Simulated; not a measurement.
Molecular dynamics of C4H13NSi

Input file:

```yaml
crystal:
  periodic: [false, false, false]
  atoms:
    - { symbol: C, position_ang: [1.243239, -1.704181, -1.26204] }
    - { symbol: C, position_ang: [1.471584, -0.172853, -1.100456] }
    - { symbol: C, position_ang: [1.022067, 0.378528, 0.289731] }
    - { symbol: Si, position_ang: [-0.815359, 0.168988, 0.653404] }
    - { symbol: C, position_ang: [-1.359072, 1.304428, 2.041547] }
    - { symbol: "N", position_ang: [-1.722318, 0.631771, -0.806938] }
    - { symbol: H, position_ang: [0.173322, -1.956182, -1.204433] }
    - { symbol: H, position_ang: [1.622941, -2.050492, -2.235348] }
    - { symbol: H, position_ang: [1.76661, -2.260504, -0.46949] }
    - { symbol: H, position_ang: [2.545817, 0.038986, -1.245249] }
    - { symbol: H, position_ang: [0.928942, 0.361767, -1.899968] }
    - { symbol: H, position_ang: [1.277574, 1.448533, 0.33092] }
    - { symbol: H, position_ang: [1.611774, -0.116527, 1.077122] }
    - { symbol: H, position_ang: [-1.063258, -1.204767, 1.064953] }
    - { symbol: H, position_ang: [-0.795187, 1.102005, 2.960892] }
    - { symbol: H, position_ang: [-2.424237, 1.17591, 2.272243] }
    - { symbol: H, position_ang: [-1.200461, 2.356991, 1.776701] }
    - { symbol: H, position_ang: [-1.570042, -0.078083, -1.567995] }
    - { symbol: H, position_ang: [-2.755835, 0.57128, -0.619197] }
basis:
  gaussian: { orbitals: STO-3G }
hamiltonian:
  xc: b3lyp
  dispersion: d4
md:
  timestep: 0.5
  n_steps: 474
  ensemble: nvt_langevin
  temperature: 200.0
  initial_velocities: maxwell_boltzmann
  seed: 719636
  friction: 0.05
scf:
  lower_state_search: "off"
```

Launched with:

```bash
$ dft run input.yaml --threads 1 --pin off --max-ram 2048MiB --backend cpu --events-out ev --progress --plain --runs-dir out
```

It starts from a relaxed structure.

Output, in part (step lines, the closing report, with atoms numbered from 0):

```
md step     0: t =     0.00 fs  T =   189.5 K  F+E_penalty+E_count = -13567.77605431 eV  E_kin = 0.465336 eV  (13 SCF iters)
[... lines left out ...]
Total energy: -13567.41529583 eV, -498.5933157975 hartree
Atom 0 at     1.312147    -1.857028    -1.147293 Å, force     1.076274     0.136172     1.606657 eV/Å
Atom 1 at     1.634325    -0.332993    -0.908899 Å, force     0.308586     0.642328    -0.718015 eV/Å
Atom 2 at     1.043067     0.321508     0.389577 Å, force    -0.286782    -0.085785     0.008521 eV/Å
Atom 3 at    -0.803900     0.115899     0.659012 Å, force     0.468058     0.274836     0.858246 eV/Å
Atom 4 at    -1.419310     1.178242     2.088121 Å, force     0.221951     0.572476     0.887151 eV/Å
Atom 5 at    -1.506771     0.682095    -0.825671 Å, force     0.143069     0.499744     0.162945 eV/Å
Atom 6 at     0.227327    -1.934951    -1.332116 Å, force     0.211546    -0.552904    -0.116204 eV/Å
Atom 7 at     1.927376    -2.227156    -1.995515 Å, force    -0.603094     0.099078     0.101948 eV/Å
Atom 8 at     1.621699    -2.471699    -0.230216 Å, force    -0.743970     0.808533    -1.236821 eV/Å
Atom 9 at     2.719929    -0.163149    -0.866292 Å, force     0.340042    -0.429769     0.094965 eV/Å
Atom 10 at     1.350026     0.215002    -1.839803 Å, force    -0.398142    -0.088557     0.565000 eV/Å
Atom 11 at     1.256150     1.410039     0.444618 Å, force     0.223987    -0.448169    -0.377417 eV/Å
Atom 12 at     1.561307    -0.137094     1.235602 Å, force     0.204654    -0.069577     0.310654 eV/Å
Atom 13 at    -1.065612    -1.264025     0.985092 Å, force    -0.163322    -0.331263    -0.013674 eV/Å
Atom 14 at    -0.718647     1.309934     2.973447 Å, force    -0.587051    -0.481157    -1.289432 eV/Å
Atom 15 at    -2.356510     0.737469     2.503566 Å, force     0.393133     0.602855    -0.325730 eV/Å
Atom 16 at    -1.599060     2.210108     1.699598 Å, force    -0.268780    -0.679888     0.379877 eV/Å
Atom 17 at    -1.206164     0.050554    -1.577678 Å, force    -0.018075    -0.339590    -0.979827 eV/Å
Atom 18 at    -2.534435     0.765934    -0.887210 Å, force    -0.522083    -0.129361     0.081157 eV/Å
Dipole moment:    -0.128552    -0.201512     0.002384 e Å
```

The steps, from the saved trajectory:

```csv
time (fs),T (K),potential energy less start (eV)
0.0,189,0.000
7.5,122,0.236
15.0,142,0.253
22.5,95,0.409
30.0,143,0.413
37.5,189,0.370
45.0,223,0.441
52.5,227,0.436
60.0,165,0.339
67.5,159,0.230
75.0,151,0.351
82.5,209,0.374
90.0,155,0.475
97.5,219,0.440
105.0,178,0.520
112.5,246,0.354
120.0,151,0.352
127.5,153,0.324
135.0,190,0.329
142.5,155,0.363
150.0,86,0.406
157.5,133,0.303
165.0,130,0.264
172.5,190,0.234
180.0,172,0.504
187.5,168,0.438
195.0,193,0.394
202.5,270,0.247
210.0,206,0.357
217.5,177,0.319
225.0,190,0.395
232.5,221,0.362
```

All steps were run. The mean temperature of the second half is 10 % below the set value. A run of 0.24 ps of so small a system gives no equilibrium averages. Limits of this set-up: minimal basis.

The same pairs are bonded in the first frame and the last. Pairs count as bonded within 1.25 times the sum of covalent radii (0.12 Å more for H–H).

Last frame:

```xyz
19
Properties=species:S:1:pos:R:3
C 1.312 -1.857 -1.147
C 1.634 -0.333 -0.909
C 1.043 0.322 0.390
Si -0.804 0.116 0.659
C -1.419 1.178 2.088
N -1.507 0.682 -0.826
H 0.227 -1.935 -1.332
H 1.927 -2.227 -1.996
H 1.622 -2.472 -0.230
H 2.720 -0.163 -0.866
H 1.350 0.215 -1.840
H 1.256 1.410 0.445
H 1.561 -0.137 1.236
H -1.066 -1.264 0.985
H -0.719 1.310 2.973
H -2.357 0.738 2.504
H -1.599 2.210 1.700
H -1.206 0.051 -1.578
H -2.534 0.766 -0.887
```

The run took 28 min on 1 thread of Arm Neoverse V1, with other jobs on the host, peak memory 0.1 GiB.
